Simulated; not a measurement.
Correlation energies from several functionals, in hartree. Species: Ra [Rn] 7s2; Tl3+ [Xe] 4f14 5d10; Ne [Ne]. Calculated with a radial shooting solver on a logarithmic mesh with Libxc functionals: non-relativistic Kohn-Sham, PBE, spin-polarised, spherical densities, point nucleus. Every spin shell is full or empty, so the densities are truly spherical. Functionals are evaluated on that one density, not self-consistently.

functional	Ra	Tl3+	Ne
PW92	-9.1827	-8.3075	-0.74030
Chachiyo	-9.0854	-8.2187	-0.72476
PBEsol	-6.0715	-5.4704	-0.40839
P86	-6.1086	-5.4887	-0.38520
AM05	-8.6623	-7.8356	-0.66533
TPSS	-5.4257	-4.8921	-0.35036
revTPSS	-5.4736	-4.9296	-0.36123
SCAN	-5.4679	-4.9034	-0.34404
r2SCAN	-5.4885	-4.9172	-0.34622
B95	-6.7584	-6.0845	-0.38777

Timing: 3 timed runs behind this took 0.11 to 0.34 s of wall time each, on one thread (processor not recorded).
